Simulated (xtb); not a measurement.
xtb input (GFN1-xTB):

```bash
xtb mol.xyz --gfn 1 --sp --chrg 1 --uhf 1
```
mol.xyz:
```
3

Se     0.02331047    -0.00672351     0.91429242
Br     0.82293192    -1.59704815    -0.47712310
Br    -0.84557638     1.60357956    -0.41104668
```

Output:

```
           -------------------------------------------------
          |                Calculation Setup                |
           -------------------------------------------------

           -------------------------------------------------
          |                 G F N 1 - x T B                 |
           -------------------------------------------------

        Reference                      10.1021/acs.jctc.7b00118
      * Hamiltonian:
        H0-scaling (s, p, d)           1.850000    2.250000    2.000000
        zeta-weighting                 0.000000
      * Dispersion:
        s8                             2.400000
        a1                             0.630000
        a2                             5.000000
        s9                             0.000000
      * Repulsion:
        kExp                           1.500000
        rExp                           1.000000
      * Coulomb:
        alpha                          2.000000
        third order                    atomic
        anisotropic                    false
      * Halogen bond correction:
        rad-scale                      1.300000
        damping                        0.440000

          ...................................................
          :                      SETUP                      :
          :.................................................:
          :  # basis functions                  30          :
          :  # atomic orbitals                  27          :
          :  # shells                            9          :
          :  # electrons                        19          :
          :  # halogen bonds                     0          :
          :  max. iterations                   250          :
          :  Hamiltonian                  GFN1-xTB          :
          :  restarted?                      false          :
          :  GBSA solvation                  false          :
          :  PC potential                    false          :
          :  electronic temp.          300.0000000     K    :
          :  accuracy                    1.0000000          :
          :  -> integral cutoff          0.2500000E+02      :
          :  -> integral neglect         0.1000000E-07      :
          :  -> SCF convergence          0.1000000E-05 Eh   :
          :  -> wf. convergence          0.2000000E-04 e    :
          :  Broyden damping             0.4000000          :
          :  net charge                          1          :
          :  unpaired electrons                  1          :
          ...................................................

 iter      E             dE          RMSdq      gap      omega  full diag
   1    -10.1408192 -0.101408E+02  0.906E+00    2.11       0.0  T
   2     -8.9794674  0.116135E+01  0.185E+01    1.47       1.0  T
   3    -10.4658338 -0.148637E+01  0.444E+00    2.34       1.0  T
   4    -10.5907532 -0.124919E+00  0.730E-01    2.47       1.0  T
   5    -10.5908950 -0.141757E-03  0.459E-01    2.47       1.0  T
   6    -10.5908491  0.458834E-04  0.259E-01    2.47       1.0  T
   7    -10.5908966 -0.474818E-04  0.731E-02    2.47       1.0  T
   8    -10.5908971 -0.497963E-06  0.212E-03    2.47      27.2  T
   9    -10.5908971 -0.700964E-08  0.513E-04    2.47     112.6  T
  10    -10.5908971 -0.215948E-09  0.390E-04    2.47     148.0  T
  11    -10.5908971 -0.261982E-09  0.312E-05    2.47    1851.1  T
  12    -10.5908971 -0.190070E-12  0.138E-05    2.47    4170.1  T

   *** convergence criteria satisfied after 12 iterations ***

         #    Occupation            Energy/Eh            Energy/eV
      -------------------------------------------------------------
         1        2.0000           -1.2882263             -35.0544
       ...           ...                  ...                  ...
         4        2.0000           -0.8428047             -22.9339
         5        2.0000           -0.8265373             -22.4912
         6        2.0000           -0.8077317             -21.9795
         7        2.0000           -0.7665196             -20.8581
         8        2.0000           -0.7641661             -20.7940
         9        2.0000           -0.7607013             -20.6997
        10        1.0000           -0.7130618             -19.4034 (HOMO)
        11                         -0.6224031             -16.9365 (LUMO)
        12                         -0.6031885             -16.4136
        13                         -0.4422458             -12.0341
        14                         -0.4375181             -11.9055
        15                         -0.4371586             -11.8957
       ...                                ...                  ...
        27                          0.2322702               6.3204
      -------------------------------------------------------------
                  HL-Gap            0.0906587 Eh            2.4669 eV
             Fermi-level           -0.7023004 Eh          -19.1106 eV

 SCC (total)                   0 d,  0 h,  0 min,  0.014 sec
 SCC setup                      ...        0 min,  0.000 sec (  1.474%)
 Dispersion                     ...        0 min,  0.000 sec (  0.579%)
 classical contributions        ...        0 min,  0.000 sec (  0.354%)
 integral evaluation            ...        0 min,  0.003 sec ( 20.476%)
 iterations                     ...        0 min,  0.005 sec ( 34.177%)
 molecular gradient             ...        0 min,  0.005 sec ( 37.756%)
 printout                       ...        0 min,  0.001 sec (  4.885%)

         :::::::::::::::::::::::::::::::::::::::::::::::::::::
         ::                     SUMMARY                     ::
         :::::::::::::::::::::::::::::::::::::::::::::::::::::
         :: total energy             -10.580025047200 Eh    ::
         :: gradient norm              0.015818076187 Eh/a0 ::
         :: HOMO-LUMO gap              2.466948634016 eV    ::
         ::.................................................::
         :: SCC energy               -10.590897082238 Eh    ::
         :: -> electrostatic           0.166981624508 Eh    ::
         :: repulsion energy           0.012142348498 Eh    ::
         :: dispersion energy         -0.001270313459 Eh    ::
         :: halogen bond corr.         0.000000000000 Eh    ::
         :: add. restraining           0.000000000000 Eh    ::
         :: total charge               1.000000000000 e     ::
         :::::::::::::::::::::::::::::::::::::::::::::::::::::

           -------------------------------------------------
          |                Property Printout                |
           -------------------------------------------------

    * Orbital Energies and Occupations

         #    Occupation            Energy/Eh            Energy/eV
      -------------------------------------------------------------
         1        2.0000           -1.2882263             -35.0544
         2        2.0000           -1.0506226             -28.5889
         3        2.0000           -1.0458338             -28.4586
         4        2.0000           -0.8428047             -22.9339
         5        2.0000           -0.8265373             -22.4912
         6        2.0000           -0.8077317             -21.9795
         7        2.0000           -0.7665196             -20.8581
         8        2.0000           -0.7641661             -20.7940
         9        2.0000           -0.7607013             -20.6997
        10        1.0000           -0.7130618             -19.4034 (HOMO)
        11                         -0.6224031             -16.9365 (LUMO)
        12                         -0.6031885             -16.4136
        13                         -0.4422458             -12.0341
        14                         -0.4375181             -11.9055
Note: The following floating-point exceptions are signalling: IEEE_UNDERFLOW_FLAG IEEE_DENORMAL
normal termination of xtb
        15                         -0.4371586             -11.8957
        16                         -0.4248727             -11.5614
        17                         -0.4225857             -11.4991
        18                         -0.4164675             -11.3327
        19                         -0.4149421             -11.2911
        20                         -0.4128228             -11.2335
        21                         -0.3890663             -10.5870
       ...                                ...                  ...
        27                          0.2322702               6.3204
      -------------------------------------------------------------
                  HL-Gap            0.0906587 Eh            2.4669 eV
             Fermi-level           -0.7023004 Eh          -19.1106 eV

  Mulliken/CM5 charges         n(s)   n(p)   n(d)
     1Se    0.50707  0.48555   2.008  3.376  0.109
     2Br    0.24646  0.25723   1.967  4.767  0.019
     3Br    0.24646  0.25723   1.967  4.767  0.019

Wiberg/Mayer (AO) data.
largest (>0.10) Wiberg bond orders for each atom

 ---------------------------------------------------------------------------
     #   Z sym  total        # sym  WBO       # sym  WBO       # sym  WBO
 ---------------------------------------------------------------------------
     1  34 Se   2.766 --     3 Br   1.383     2 Br   1.383
     2  35 Br   1.617 --     1 Se   1.383     3 Br   0.234
     3  35 Br   1.617 --     1 Se   1.383     2 Br   0.234
 ---------------------------------------------------------------------------

Topologies differ in total number of bonds
Writing topology from bond orders to xtbtopo.mol

 dipole moment from electron density (au)
     X       Y       Z
   0.0235  -0.0068   0.9231  total (Debye):    2.347

           -------------------------------------------------
          | TOTAL ENERGY              -10.580025047200 Eh   |
          | GRADIENT NORM               0.015818076187 Eh/α |
          | HOMO-LUMO GAP               2.466948634016 eV   |
           -------------------------------------------------

------------------------------------------------------------------------
------------------------------------------------------------------------
 total:
 SCF:
```
